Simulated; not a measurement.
Calculated with an electronic-structure code (gas phase, PBE0-D4/def2-TZVP geometries, no zero-point term in ΔE). CBS: MP2 limit from def2 TZ/QZ plus the TZ coupled-cluster correction, frozen cores. This one scheme is used for every species. DFT in def2-TZVPP. Each species was taken in one conformer, which may not be the lowest.

`C=[CH][AlH][CH3]` + `NC[SiH3]` → `[CH3][AlH][NH]C[SiH3]` + `C=C`  (ligand exchange at the Al–C bond)

```json
{"level": "BLYP-D4", "ΔE (kcal/mol)": "-23.2", "difference from CCSD(T)/CBS": "-1.0"}
{"level": "r2SCAN0-D4", "ΔE (kcal/mol)": "-22.0", "difference from CCSD(T)/CBS": "0.2"}
{"level": "B2PLYP", "ΔE (kcal/mol)": "-22.6", "difference from CCSD(T)/CBS": "-0.4"}
{"level": "PBE-QIDH", "ΔE (kcal/mol)": "-21.5", "difference from CCSD(T)/CBS": "0.7"}
{"level": "r2SCANh", "ΔE (kcal/mol)": "-22.1", "difference from CCSD(T)/CBS": "0.1"}
{"level": "CAM-B3LYP", "ΔE (kcal/mol)": "-22.7", "difference from CCSD(T)/CBS": "-0.5"}
{"level": "SCS-MP2/def2-TZVPP", "ΔE (kcal/mol)": "-22.5", "difference from CCSD(T)/CBS": "-0.3"}
{"level": "HF/def2-QZVPP", "ΔE (kcal/mol)": "-21.4", "difference from CCSD(T)/CBS": "0.8"}
{"level": "HF/CBS(def2)", "ΔE (kcal/mol)": "-21.4", "difference from CCSD(T)/CBS": "0.8"}
{"level": "CCSD/CBS(def2)", "ΔE (kcal/mol)": "-22.1", "difference from CCSD(T)/CBS": "0.1"}
{"level": "CCSD(T)/CBS", "ΔE (kcal/mol)": "-22.2", "difference from CCSD(T)/CBS": "0"}
```

Largest T1 diagnostic among the species: 0.012.

In def2-TZVPP, CCSD(T) changes the Hartree–Fock value by −1.0 kcal/mol (the triples alone add −0.1 kcal/mol) and MP2 changes it by −1.3 kcal/mol. At CCSD(T), def2-SVP lies −1.5 kcal/mol from the extrapolated value and def2-TZVPP −0.1 kcal/mol. Leaving LDA and LC-ωPBE aside and taking each functional with its dispersion term where it has one, the values, not all of them listed here, spread over 1.9 kcal/mol, from BLYP-D4 to HSE06-D4. LDA lies −1.4 kcal/mol from PBE without D4.

CCSD(T)/CBS has its own doubt, a few kJ/mol and more with outer-core shells, so smaller differences from it don't rank the levels.

Wall-clock times of runs on species here (6 to 15 atoms): BLYP-D4/def2-TZVPP single point (4 runs), 0.5 to 1.6 s each on 2 to 4 threads; PBE0-D4/def2-TZVPP single point (4 runs), 0.5 to 2.4 s each on 2 to 4 threads; HSE06-D4/def2-TZVPP single point, 2.2 s on 2 threads; CCSD(T)/def2-QZVPP single point, 7 s on one NVIDIA H100 GPU, with 2 threads; PBE0-D4/def2-TZVP relaxation (4 runs), 2.9 to 34 s each on 2 to 4 threads; PBE0-D4/def2-TZVP vibrational analysis (4 runs), 12 s to 2.9 min each on 2 to 4 threads. They ran on various AMD EPYC, Arm Neoverse and Intel Xeon processors (where recorded). Some hosts and some GPUs were shared with other jobs. The program was a development build.
